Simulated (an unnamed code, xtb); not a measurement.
One start, two levels: GeF(CH3)3, start shape: square planar, trans C/C, C/F.

```xyz
14

Ge     0.4797    -0.0870    -0.1323
C      0.3778     1.3336    -1.4363
H      0.6761     2.2744    -0.9736
H      1.0448     1.1115    -2.2693
H     -0.6452     1.4182    -1.8032
C     -1.3541     0.2457     0.3735
H     -2.0171    -0.3647    -0.2397
H     -1.4939    -0.0097     1.4238
H     -1.5878     1.2995     0.2221
C      0.5816    -1.5077     1.1717
H      0.2833    -2.4485     0.7090
H      1.6045    -1.5922     1.5386
H     -0.0854    -1.2856     2.0047
F      2.1357    -0.3875    -0.5891
```
Charge 0, spin multiplicity 1.

With GFN2-xTB (xtb 6.7.1) the first stationary point (minimum) lies 61.2 kcal/mol below the start; the intended bonds are there, in a shape that is four-coordinate with largest angles of 115° and 115°; point group C3v.

Q: What does PBE0/def2-TZVP, restricted as run in the unnamed code give from the same start?

A: The same connectivity: the first stationary point (minimum) lies 76.5 kcal/mol below the start; the intended bonds are there, in a shape that is tetrahedral; point group C3v.
Bonds (Å): Ge1–C2 1.944, Ge1–C6 1.944, Ge1–C10 1.944, Ge1–F14 1.759, C2–H3 1.091, C2–H4 1.091, C2–H5 1.092, C6–H7 1.092, C6–H8 1.091, C6–H9 1.091, C10–H11 1.092, C10–H12 1.091, C10–H13 1.091; angles (°): C2–Ge1–C6 113.5, C2–Ge1–C10 113.5, C2–Ge1–F14 105.1, C6–Ge1–C10 113.5, C6–Ge1–F14 105.1, C10–Ge1–F14 105.1, Ge1–C2–H3 110.1, Ge1–C2–H4 110.1, Ge1–C2–H5 110.7, H3–C2–H4 108.7, H3–C2–H5 108.6, H4–C2–H5 108.6, Ge1–C6–H7 110.7, Ge1–C6–H8 110.1 (the first ones only).  Bonds are judged by distance (1.2 times the sum of covalent radii, 1.32 for bridging hydrogen, 1.5 where pieces are held stiffly; atoms across a flat four-ring of two O, N, S or halogen bridges, and doubly bridged s-block atoms, are not joined).
